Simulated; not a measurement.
# One reagent, a row of partners

Four-centre ligand exchange: SiH₄ meets different reagents, and the same bond of it breaks. Each row is one chosen step, not always the lowest open to these reactants.

Gas-phase electronic energies, without zero-point energy, by CCSD(T) at an estimated basis limit (MP2 extrapolated from triple and quadruple zeta, plus CCSD(T) − MP2 in triple zeta); the program, def2-TZVPP and QZVPP, frozen cores, on PBE0-D4/def2-TZVP structures. Extrapolation: Hartree–Fock as exp(−7.88 √X), correlation as X^−2.97. All energies, in eV, count from the separated reactants, without counterpoise correction; the start and end structures are the complexes reached by relaxing down from the saddle, and deeper ones may exist. Brackets give SMILES, or, where every atom is bracketed, only which atoms are joined. Steps whose reference was doubtful or whose search ended elsewhere are left out.

| reactants | products | broken | formed | start structure | saddle | end structure | saddle by PBE0-D4/TZ |
| --- | --- | --- | --- | --- | --- | --- | --- |
| SiN₂H₆ ([NH2][SiH2][NH2]) + SiH₄ | Si₂NH₇ ([NH2][SiH2][SiH3]) + NH₃ | H–Si, N–Si | H–N, Si–Si | -0.069 | 2.055 | 0.531 | 1.703 |
| SiH₄SO ([OH][SiH2][SH]) + SiH₄ | Si₂H₆O ([OH][SiH2][SiH3]) + H₂S | H–Si, S–Si | H–S, Si–Si | -0.080 | 2.571 | 0.622 | 2.237 |
| CH₆OSi ([CH3][SiH2][OH]) + SiH₄ | CH₈Si₂ ([CH3][SiH2][SiH3]) + H₂O | H–Si, O–Si | H–O, Si–Si | -0.058 | ? | 0.814 | 2.351 |
| Si₂H₅F ([F][SiH2][SiH3]) + SiH₄ | Si₃H₈ ([SiH3][SiH2][SiH3]) + HF | F–Si, H–Si | F–H, Si–Si | -0.065 | 2.851 | 1.056 | 2.479 |
| BHCl₂O ([OH][B]([Cl])[Cl]) + SiH₄ | BSiH₃Cl₂ ([SiH3][B]([Cl])[Cl]) + H₂O, still joined by a dative B–O bond | B–O, H–Si | B–Si, H–O | -0.073 | 2.405 | 1.072 | 2.140 |
| BH₂O₂F ([OH][B]([OH])[F]) + SiH₄ | BSiH₅O₂ ([OH][B]([OH])[SiH3]) + HF | B–F, H–Si | B–Si, F–H | -0.092 | 3.079 | 1.416 | 2.764 |

**Question.** Fit a straight line of the saddle against the PBE0-D4 saddle to the 5 complete rows, and use it to predict the missing value.

**Answer.** Means: x̄ = 2.265, ȳ = 2.592. Σ(x − x̄)(y − ȳ) = 0.6242 and Σ(x − x̄)² = 0.627, so the slope is 0.995 (correlation 0.99). For x = 2.351: y = 2.592 + 0.995 × (2.351 − (2.265)) = 2.678 eV. The calculation gives 2.713 eV, so the line misses by 0.035 eV.

Above its own start structure that saddle lies 2.771 eV.

**Question.** How do the PBE0-D4 saddles lie against the coupled-cluster estimate?

**Answer.** All lower, by 0.265 to 0.372 eV.

T1 diagnostic: at most 0.015.

For scale, one of the runs: CCSD(T)/def2-TZVPP, 286 basis functions, launched by `dft run in.yaml --threads 8 --pin off --events-out ev --progress --plain --max-ram 19148MiB`. Time: 120 s of wall clock on 8 CPU threads of an Arm Neoverse V1; the host was shared. Peak host memory: 8.2 GiB.
